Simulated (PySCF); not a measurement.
A geometry optimisation on Hf(C5H4Cl)Cl3, `Cl[c-]12->[Hf+]345([Cl])([Cl])([Cl])<-[cH]([cH]->3[cH]->41)[cH]->52`.

Computed with PBE0-D3(BJ)/def2-SVP geometry optimisation, gas phase, def2 core potentials past Kr (PySCF 2.14.0). Start geometry: GFN2-xTB. A driver script takes a list of jobs; this job's settings line and coordinates (Å) are shown.

Input:
```
{"job": {"xc": "PBE0", "basis": "def2-SVP", "d3": "d3bj", "grid": 1, "maxiter": 30, "shake": 0.03, "kind": "geom"}, "charge": 0, "multiplicity": 1}
Hf     0.102530    -0.136460    -1.269670
C      0.569810    -0.942620     0.786020
Cl     1.409510    -2.331810     0.237730
C     -0.728530    -0.848850     0.797250
C     -1.172260     0.497600     0.867220
C      0.014450     1.286280     0.892720
C      1.154090     0.376420     0.808880
H     -1.454690    -1.681350     0.879030
H     -2.160710     0.924620     1.129760
H      0.087510     2.327860     1.103900
H      2.147120     0.622650     0.924020
Cl     2.038650    -0.000330    -2.343890
Cl    -1.070010     1.654570    -2.427060
Cl    -0.956900    -1.792400    -2.342690
```

Problem. Give the output.

Solution. 
```
step   0  E = -2080.44188883  max force = 0.150763
step   1  E = -2080.48459580  max force = 0.030306
step   2  E = -2080.49028441  max force = 0.014856
step   3  E = -2080.49577804  max force = 0.018321
step   4  E = -2080.49766219  max force = 0.016006
step   5  E = -2080.49970121  max force = 0.006053
step   6  E = -2080.50044874  max force = 0.005176
step   7  E = -2080.50082014  max force = 0.006329
step   8  E = -2080.50091854  max force = 0.002901
step   9  E = -2080.50093881  max force = 0.000707
step  10  E = -2080.50095494  max force = 0.001386
step  11  E = -2080.50096507  max force = 0.000983
step  12  E = -2080.50097211  max force = 0.000479
step  13  E = -2080.50097376  max force = 0.000321
optimisation converged
```

Energies in Eh; «max force» is the largest Cartesian gradient component in Eh/bohr.

Problem. How much energy does the optimisation release, in kcal/mol?

Solution. E(step 0) − E(last step) = 0.059085 Eh, which is 37.1 kcal/mol.

Problem. Give the first gradient maximum in eV/Å.

Solution. With 1 Eh/bohr = 51.422 eV/Å, 7.753 eV/Å.

Main results: final energy -2080.50097 Eh after 13 steps; dipole 4.01 D.

Problem. Give the final coordinates.

Solution. 0.235 Å rms from the input after alignment:
```
atom  x, y, z in Å
Hf1    0.0738    0.0294   -1.3554
C2     0.5295   -0.9860    0.8950
Cl3    1.4067   -2.4581    0.9462
C4    -0.8774   -0.8740    0.7806
C5    -1.1835    0.5081    0.7398
C6     0.0290    1.2356    0.8233
C7     1.0982    0.3112    0.9150
H8    -1.5767   -1.7059    0.7274
H9    -2.1799    0.9369    0.6378
H10    0.1258    2.3206    0.7983
H11    2.1602    0.5381    0.9837
Cl12   2.2940    0.0444   -2.1335
Cl13  -0.9557    1.8866   -2.3623
Cl14  -0.9633   -1.8307   -2.3527
```

The run took 4.6 min of wall time on one thread of an Intel Xeon 6975P-C, shared host with 192 logical CPUs at a one-minute load of 35, and the process peaked at 1.1 GiB of memory.
Labels such as C1 count atoms from 1, the log's own numbers from 0.
